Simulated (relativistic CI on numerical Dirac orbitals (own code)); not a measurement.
**Calculated levels, Rg⁹⁷⁺**

These numbers are calculated, not measured: Dirac-Coulomb-Breit CI, separate exchange-only KLI orbitals for each configuration, model QED, unscaled Slater integrals (own radial code, finite nucleus).

CI space (outside the closed core [Ne]): 3s²3p², 3s²3p3d, 3s3p³, 3s²3d², 3p⁴, 3s3p²3d, 3p²3d², 3s3p3d², 3p³3d, 3s²3d4s, 3s²3p4s, 3s²3d4p, 3s²3p4p, 3s3p3d4s, 3s²3p4d, 3p³4s, 3s²3p4f, 3s3p3d4p, 3s3p²4s, 3p³4p, 3p²3d4s, 3s3p²4p, 3s²4s², 3p²3d4p, 3s3p²4d, 3s²3p5s, 3s3p²4f, 3s²4s4p, 3s²3p5p, 3s²3p5d, 3s²4p², 3s²3p5f, 3s²3p5g, 3s3p4s², 3s3p4s4p, 3s²3p6s. Levels of other configurations are missing.

The lowest level is 3s²3p² ³P0, with 67 % of that term; Hund's rules for 3s²3p² give ³P with J = 0, in agreement.

```csv
No.,Configuration,Term,J,E (Ry),%,Lifetime (s),jj configuration (%)
1,3s²3p²,³P,0,0.000,67,,3p1/2^2 (100)
2,3s²3p²,³P,1,208.356,100,8.45e-12,3p1/2 3p3/2 (100)
3,3s²3p²,¹D,2,209.291,66,6.22e-11,3p1/2 3p3/2 (100)
4,3s3p³(2P°),³P°,2,232.497,48,1.25e-11,3s 3p3/2 (96)
5,3s3p³(2P°),¹P°,1,235.017,22,5.19e-14,3s 3p3/2 (68)
6,3s²3p3d,³F°,2,235.260,73,2.98e-11,3p1/2 3d3/2 (96)
7,3s²3p3d,³D°,1,242.329,34,3.30e-15,3p1/2 3d3/2 (68)
8,3s3p²(1S)<2S>3d,³D,1,260.133,49,6.67e-12,3s 3p1/2^2 3d3/2 (100)
9,3s3p²(1S)<2S>3d,³D,2,261.152,30,5.39e-12,3s 3p1/2^2 3d3/2 (100)
10,3s²3p3d,³P°,2,276.258,48,3.00e-13,3p1/2 3d5/2 (100)
11,3s²3p3d,³F°,3,276.626,46,3.52e-13,3p1/2 3d5/2 (100)
12,3s3p²(1S)<2S>3d,³D,3,300.550,40,3.48e-13,3s 3p1/2^2 3d5/2 (100)
13,3s3p²(1S)<2S>3d,³D,2,302.516,27,3.23e-13,3s 3p1/2^2 3d5/2 (100)
14,3s²3p²,³P,2,418.989,66,2.02e-12,3p3/2^2 (99)
15,3s²3p²,¹S,0,421.520,66,2.47e-12,3p3/2^2 (99)
16,3s3p³(2D°),³D°,2,439.286,50,3.70e-14,3s 3p1/2 3p3/2^2 (93)
17,3s3p³(2D°),³D°,3,441.773,95,5.41e-14,3s 3p1/2 3p3/2^2 (95)
18,3s3p³(2P°),³P°,0,442.596,76,3.97e-14,3s 3p1/2 3p3/2^2 (76)
19,3s3p³(2D°),¹D°,2,444.070,44,1.79e-14,3s 3p1/2 3p3/2^2 (58)
20,3s3p³(2P°),³P°,1,444.538,21,2.88e-14,3s 3p1/2 3p3/2^2 (65)
21,3s3p³(2P°),³P°,1,446.643,36,5.19e-15,3s 3p1/2 3p3/2^2 (99)
22,3s²3p3d,³F°,3,448.692,49,7.72e-15,3p3/2 3d3/2 (95)
23,3s²3p3d,³P°,0,450.373,75,4.69e-15,3p3/2 3d3/2 (75)
24,3s²3p3d,³P°,1,450.431,34,3.55e-15,3p3/2 3d3/2 (65)
25,3s3p³(2D°),¹D°,2,450.669,33,2.98e-15,3p3/2 3d3/2 (52)
26,3s3p²(3P)<4P>3d,⁵F,2,464.895,37,2.07e-13,3s 3p1/2 3p3/2 3d3/2 (90)
27,3s3p²(3P)<4P>3d,⁵D,0,465.475,77,1.06e-12,3s 3p1/2 3p3/2 3d3/2 (97)
28,3s3p²(3P)<4P>3d,⁵D,1,465.711,47,2.59e-13,3s 3p1/2 3p3/2 3d3/2 (100)
29,3s3p²(3P)<4P>3d,⁵F,3,466.437,38,2.19e-13,3s 3p1/2 3p3/2 3d3/2 (100)
30,3s3p²(1D)<2D>3d,³G,4,468.619,34,2.92e-12,3s 3p1/2 3p3/2 3d3/2 (99)
31,3p⁴,³P,2,469.012,32,2.75e-14,3s 3p1/2 3p3/2 3d3/2 (50)
32,3s3p²(3P)<2P>3d,³F,2,470.113,48,1.65e-14,3s 3p1/2 3p3/2 3d3/2 (82)
33,3p⁴,¹S,0,471.033,34,2.46e-14,3p3/2^2 (52)
34,3s3p²(1D)<2D>3d,¹F,3,471.519,28,6.59e-15,3s 3p1/2 3p3/2 3d3/2 (100)
35,3s3p²(3P)<2P>3d,³D,1,472.276,29,6.02e-15,3s 3p1/2 3p3/2 3d3/2 (100)
36,3s3p²(3P)<2P>3d,³F,3,472.482,26,6.62e-15,3s 3p1/2 3p3/2 3d3/2 (100)
37,3s3p²(3P)<2P>3d,³D,1,472.666,34,6.47e-15,3s 3p1/2 3p3/2 3d3/2 (100)
38,3s3p²(1D)<2D>3d,³D,2,473.434,25,4.37e-15,3s 3p1/2 3p3/2 3d3/2 (81)
39,3s²3d²,³F,2,475.889,23,3.23e-15,3s 3p1/2 3p3/2 3d3/2 (46)
40,3s3p²(1D)<2D>3d,³D,1,476.568,34,3.16e-15,3s 3p1/2 3p3/2 3d3/2 (100)
41,3p⁴,¹S,0,477.015,25,3.97e-15,3d3/2^2 (39)
42,3s²3d²,³F,2,480.839,32,2.17e-15,3s 3p1/2 3p3/2 3d3/2 (49)
43,3s²3p3d,³F°,4,484.070,99,5.00e-12,3p3/2 3d5/2 (99)
44,3s²3d²,³P,0,484.079,33,1.97e-15,3d3/2^2 (53)
45,3s²3p3d,¹D°,2,485.459,45,3.89e-13,3p3/2 3d5/2 (99)
```

Energies count from the lowest computed level; ° marks odd parity; lifetimes are radiative, by E1, M1, E2, M2 decay to levels of this space only. Percentages are summed over parent terms; the parents shown are those of the largest component, closed shells are left out there, and <> holds an intermediate term. Filled j subshells are mostly left out of the jj labels.

The mean weight of the leading LS term, summed over parents, in these 45 levels is 46 %, and that of the leading jj configuration (from the same eigenvectors) 85 %, so jj coupling describes them better and the LS labels are nominal.

At this charge energies of transitions that change n are usually good to better than 1 %, and those within a shell (Δn = 0) to a few per cent.

LS names give the leading component of a level, which can be under half, so a name can repeat, a term be missing and a line seem to break the LS rules.

Time and hardware: the run behind this took 2.4 s (wall time) on one thread (processor not recorded).
